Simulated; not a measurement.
Lr4+, configuration [Rn] 5f13. Calculated with a radial shooting solver on a logarithmic mesh with Libxc functionals: scalar-relativistic Kohn-Sham, PBE, spin-polarised, spherical densities, finite nucleus; open shells are filled with parallel spins first (spin-orbit coupling, left out, can overturn this in heavy ions); Fermi nuclear charge, rms radius 5.95 fm (estimated from 0.836 A^(1/3) + 0.57 fm).

X-ray form factor f0, the Fourier transform of the density (f0(0) = 99):

sin(theta)/lambda (1/angstrom),f0 (electrons)
0.05,98.213
0.1,95.957
0.15,92.513
0.2,88.263
0.25,83.602
0.3,78.864
0.4,70.015
0.5,62.559
0.6,56.462
0.8,47.202
1,40.471
1.25,34.173
1.5,29.170
2,21.378

Timing: the calculation behind this took 0.46 s on one thread (processor not recorded).
